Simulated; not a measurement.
# Reading a saddle point

A first-order saddle point of Si2H5SBr, singlet, PBE0-D4/def2-TZVP, with one imaginary mode of 177i cm⁻¹:

```csv
atom,x (Å),y (Å),z (Å)
Si1,-0.9342,-0.4059,-0.1502
Br2,1.1268,-1.8533,-1.4219
S3,-1.3312,-1.9195,1.0676
H4,0.2767,-2.3415,-0.2844
H5,-1.6997,-0.1846,-1.4103
Si6,0.4369,1.3964,0.4507
H7,0.9785,2.0533,-0.7675
H8,1.5354,0.8832,1.3041
H9,-0.3893,2.3717,1.2118
```

Program: an electronic-structure code. Basis: def2-TZVPP and def2-QZVPP. Cores are frozen in the correlated methods. Filled d shells of the heavier atoms are correlated. The def2 sets are not built for correlating such inner shells, so the correlated values are less sure here. Extrapolation: Hartree–Fock as exp(−7.88 √X), correlation as X^−2.97.

(1) Which contacts change along the imaginary mode, and what lies on either side? (Judge from chemistry; the calculation decides.)

(2) Which side is lower, and how far does the saddle lie above each? (Judge from chemistry; the value comes from the calculation.)

The T1 diagnostic stays at or below 0.015.

Results:

(1) The calculation gives: The step is Si₂H₅SBr ([SiH3][SiH]([SH])[Br]) → Si₂H₄S ([SiH3][SiH][S]) + HBr, with the molecules in contact on both sides. Shortening one way: Br2–H4; lengthening the same way: Si1–Br2, S3–H4.
```json
{"pair": "Br2–H4", "one side (Å)": "3.73", "saddle (Å)": "1.50", "other side (Å)": "1.43"}
{"pair": "Si1–Br2", "one side (Å)": "2.23", "saddle (Å)": "2.82", "other side (Å)": "3.05"}
{"pair": "S3–H4", "one side (Å)": "1.34", "saddle (Å)": "2.14", "other side (Å)": "3.09"}
```

(2) Computed: The side with Si1–Br2, S3–H4 short is lower by 188.4 kJ/mol; the saddle lies 200.8 kJ/mol above it and 12.5 kJ/mol above the other (CCSD(T) at an estimated basis limit (MP2 extrapolated from triple and quadruple zeta, plus CCSD(T) − MP2 in triple zeta); electronic energies).

Labels in which every atom is bracketed show which atoms are joined, not bond orders.

For scale, one of the runs: CCSD(T)/def2-TZVPP, 244 basis functions, launched by `dft run in.yaml --threads 8 --pin off --events-out ev --progress --plain --max-ram 19148MiB`. Time: 90 s of wall clock on 8 CPU threads of an Arm Neoverse V1; the host was shared. Peak host memory: 4.4 GiB.
